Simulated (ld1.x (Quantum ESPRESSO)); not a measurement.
## Pseudopotential generation for chlorine: PAW, PBEsol, non-relativistic.

The input file (ld1.x (Quantum ESPRESSO) 7.5):

```
&input
   title='Cl', zed=17., rel=0, dft='PBESOL', iswitch=3,
   config='[Ne] 3s2 3p5 3d-2',
   nld=3, rlderiv=1.35, eminld=-4.0, emaxld=5.0, deld=0.02
 /
 &inputp
   pseudotype=3, lpaw=.true., tm=.true., lloc=-2, rcloc=1.20,
   nlcc=.true.,
   which_augfun='BESSEL', rmatch_augfun=0.70,
   file_pseudopw='Cl.UPF', file_wfcaegen='ae.wfc', file_wfcncgen='nc.wfc', file_beta='beta', file_chi='chi', file_wfcusgen='us.wfc'
 /
6
3S  1  0   2.00   0.00  0.80  1.00  0.0
3S  1  0   0.00  -1.00  0.80  1.00  0.0
3P  2  1   5.00   0.00  0.90  1.25  0.0
3P  2  1   0.00   4.30  0.90  1.25  0.0
3D  3  2  -2.00  -0.05  0.90  1.00  0.0
3D  3  2  -2.00   1.80  0.90  1.00  0.0
 &test
   configts(1)='3s2 3p5'
 /
```

Command:

```bash
ld1.x < Cl.in > Cl.out
```

The program printed (shortened: banner, matrices, multipoles, cross overlaps and the repeated all-electron block are left out):

```
[... start of the log left out ...]
     s(2P/2P) =  1.000000  <r> =   0.4079  <r2> =    0.2073  r(max) =   0.3025
     s(3S/3S) =  1.000000  <r> =   1.5431  <r2> =    2.7732  r(max) =   1.2895
     s(3P/3P) =  1.000000  <r> =   1.8434  <r2> =    4.0983  r(max) =   1.4252

     ------------------------ End of All-electron run ------------------------

     --------------------- Generating PAW atomic setup --------------------

      Generating local potential from pseudized AE potential:
      Matching radius rcloc =   1.2000
      Enforcing V''(0)=0 (lloc=-2)

      Local pseudo, rcloc= 1.211 Estimated cut-off energy=    20.61 Ry

      Computing core charge for nlcc:

       r > 0.79 : true rho core
       r < 0.79 : rho core = a sin(br)/r    a=   7.61  b=   3.40

      Integrated core pseudo-charge :   2.28
      Wfc-us  3S rcutus= 0.992  Estimated cut-off energy=   120.75 Ry
      Wfc-us  3S rcutus= 0.992  Estimated cut-off energy=   121.28 Ry
      Wfc-us  3P rcutus= 1.242  Estimated cut-off energy=    47.31 Ry
      Wfc-us  3P rcutus= 1.242  Estimated cut-off energy=    57.35 Ry
      Wfc-us  3D rcutus= 0.992  Estimated cut-off energy=   107.57 Ry
      Wfc-us  3D rcutus= 0.992  Estimated cut-off energy=   110.17 Ry

     Required augmentation: BESSEL   radius:    0.700000
     Suggested rho cutoff for augmentation: 198.23 Ry

 %%%%%%%%%%%%%%%%%%%%%%%%%%%%%%%%%%%%%%%%%%%%%%%%%%%%%%%%%%%%%%%%%%%%%%%%%%%%%%
     Error in routine new_paw_hamiltonian (1):
     negative rho
 %%%%%%%%%%%%%%%%%%%%%%%%%%%%%%%%%%%%%%%%%%%%%%%%%%%%%%%%%%%%%%%%%%%%%%%%%%%%%%

     stopping ...
```

The run stopped because the spherical valence density built from the smooth waves and the augmentation charge turned negative at some radius.

The run took about 0.12 s on one core of a shared server CPU.
